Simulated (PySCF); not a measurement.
Screening by computed properties: pick the candidate that meets the target.

Each SMILES stands for a single optimised conformer of the isolated species, non-relativistic unless stated. Electronic properties by PySCF.

Dipoles, sizes and rotational constants follow the conformer. The torsions of the flexible species, by atom-mapped SMILES:
- `[CH2:1]=[CH:2]/[CH:3]=[N:4]/[SiH2:5][SH+:6]`: C1–C2–C3–N4 -178°, C3–N4–Si5–S6 -40°, H–S6–Si5–N4 -119°
- `[H]/[C:1]=[CH:2]\[Si@@H:3]([SiH3:4])[CH:5]([F:6])[F:7]`: C1–C2–Si3–Si4 118°, C2–Si3–C5–F6 179°
- `[CH2:1]=[C:2]([SiH:3][SiH3:4])[CH:5]([F:6])[F:7]`: C1–C2–Si3–Si4 -166°, C1–C2–C5–F6 119°
- `[NH2:1][Si@@H:2]1[CH:3][C@H:4]([F:5])[CH:6]=[CH:7]1`: H–N1–Si2–C3 52°, H–N1–Si2–C3 -88°
- `[N:1]#[C:2][C:3]1[CH:4]=[CH:5][CH2:6][C@@H:7]1[SH:8]`: H–S8–C7–C6 -65°

Question: Wanted: isotropic g value below 2.0025 (unrestricted B3LYP/pcH-1, mean-field spin–orbit) and smallest rotational constant above 0.96 GHz (GFN2-xTB), at GFN2-xTB geometries. Which candidate meets both?
A. `C=C/C=N/[SiH2][SH+]` [radical]
B. `[CH]1[C@@H](C=C[Si@@H]1N)F` [radical]
C. `[H]/[C]=C\[Si@@H]([SiH3])C(F)F` [radical]
D. `C=C([SiH][SiH3])C(F)F` [radical]
E. `N#C[C]1C=CC[C@@H]1S` [radical]

Answer: B. Computed values:
| species | isotropic g value | smallest rotational constant |
| --- | --- | --- |
| [H]/[C]=C\[Si@@H]([SiH3])C(F)F [radical] | 2.00201 | 0.926 GHz |
| [CH]1[C@@H](C=C[Si@@H]1N)F [radical] | 2.00246 | 1.278 GHz |
| N#C[C]1C=CC[C@@H]1S [radical] | 2.00260 | 1.058 GHz |
| C=C([SiH][SiH3])C(F)F [radical] | 2.00387 | 1.004 GHz |
| C=C/C=N/[SiH2][SH+] [radical] | 2.01100 | 0.791 GHz |

Timing: 5 timed runs behind this (inputs of 13 to 14 atoms) took 32 to 88 s of wall time each (median 64 s), on one thread of various AMD EPYC and Arm Neoverse processors. The hosts were shared with other jobs.
